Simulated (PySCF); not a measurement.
# Core-level binding energies of Ge(OMe)2Cl2

Species: Ge(OMe)2Cl2, C2H6Cl2GeO2.
Z-matrix (Å and degrees, PBE0-D3(BJ)/def2-SVP geometry), rows numbered from 1:
```
Ge
O   1  1.7393
C   2  1.4100  1  121.52
H   3  1.1037  2  111.85  1   -62.55
H   3  1.0994  2  107.49  1   178.50
H   3  1.1039  2  111.97  1    59.60
O   1  1.7398  2  106.11  3   177.25
C   7  1.4101  1  120.44  2  -177.85
H   8  1.1039  7  111.85  1   -60.78
H   8  1.0991  7  107.50  1  -179.69
H   8  1.1037  7  111.81  1    61.32
Cl  1  2.1441  2  111.37  3    56.72
Cl  1  2.1428  2  111.58  3   -62.12
```

The calculation used delta-SCF UKS SCAN, pcX-2 on the ionised atom, pcseg-1 elsewhere, spin-free X2C in PySCF. Each binding energy is the total energy of the core-ionised species, with the hole localised on one atom, minus that of the ground state; both are solved self-consistently, so orbital relaxation is included.

Question: What binding energy does each computed site have?

Answer: 
```tsv
atom(s)	environment	level	binding energy (eV)	2p1/2 (eV)	count
Cl12/Cl13	chlorine bonded to Ge	Cl 1s	2828.59	–	2
O2/O7	oxygen bonded to C and Ge	O 1s	538.49	–	2
C3/C8	carbon bonded to O and 3 H	C 1s	292.72	–	2
Cl12/Cl13	chlorine bonded to Ge	Cl 2p3/2	206.01	207.66	2
```

Question: Which photon wavelength matches the Cl 2p3/2 of Cl12/Cl13 threshold?

Answer: λ = hc/E = 12398.42 eV Å / 206.01 eV = 60.184 Å.

Question: Give the binding energy of Cl 2p3/2 of Cl12/Cl13 in hartree and in kJ/mol.

Answer: 206.01 eV = 7.5707 Eh = 19877 kJ/mol.

Topologically equivalent atoms share the value of their first member; where this conformer doesn't relate them by symmetry, their own values could differ. The 2p values aren't plain energy differences: one relaxed spin-free 2p hole is combined with a matrix within the shell (ground-state 2p orbital-energy differences and spin–orbit coupling). 2p3/2, the mean of its two sublevels, lies a third of the splitting below the shell's mean and 2p1/2 two thirds above it; the statistical areas are 2:1. 2p1/2 minus 2p3/2 (ligand field included): Cl 1.65 eV. No level of germanium is listed. One conformer (not necessarily the lowest) at the PBE0-D3(BJ)/def2-SVP geometry, without solvent, vibrations or thermal averaging.

Run time: the PySCF run behind this (13 atoms in its input) took 2.2 min on one thread of Intel Xeon at 2.5 GHz, with a peak memory of 0.68 GiB. The host was shared with other jobs, which can slow a run.
